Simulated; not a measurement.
`[CH3][Ge]([CH3])([OH])[OH]` + SiH₄ → `[CH3][Ge]([OH])([OH])[SiH3]` + CH₄  (formal exchange of groups at a Ge–C bond)

Calculated with an electronic-structure code (gas phase, PBE0-D4/def2-TZVP geometries, no zero-point term in ΔE). CCSD(T)/CBS adds triple-zeta CCSD(T) − MP2 to the extrapolated MP2 energy (def2 sets, frozen cores). This one scheme is used for every species. Functionals use def2-TZVPP. B3LYP here is the variant with VWN-RPA as its local correlation; programs differ in this. For Ge outer-core shells are correlated without core-valence functions, which leaves a few kJ/mol of doubt a bond. Scalar relativity is left out up to krypton. Each species was taken in one conformer, which may not be the lowest.

(1) Is it downhill or uphill in electronic energy at CCSD(T)/CBS, and by how much? (Estimate.)

(2) What do these levels give: B3LYP-D4, r2SCAN, PBE0, HF/def2-TZVPP, MP2/def2-TZVPP, MP2/CBS(def2)? (Estimate.)

Largest T1 diagnostic among the species: 0.012.

Answers

(1) The calculation gave: Downhill: ΔE = -3.6 kcal/mol.

(2) Computed: B3LYP-D4 -5.4, r2SCAN -5.2, PBE0 -5.6, HF/def2-TZVPP -1.6, MP2/def2-TZVPP -2.1, MP2/CBS(def2) -2.9 kcal/mol.

From PBE to PBE0 (25 % exact exchange), in def2-TZVPP and without D4, ΔE moves by +1.3 kcal/mol.

Wall-clock times of runs on species here: PBE0-D4/def2-TZVP relaxation (4 runs), 0.85 to 54 s each. They ran on 2 to 4 threads of AMD EPYC 7R13 or Intel Xeon 6975P-C (where recorded), plus one NVIDIA H100 GPU for one of the runs. Some shared hosts and GPUs; development build.
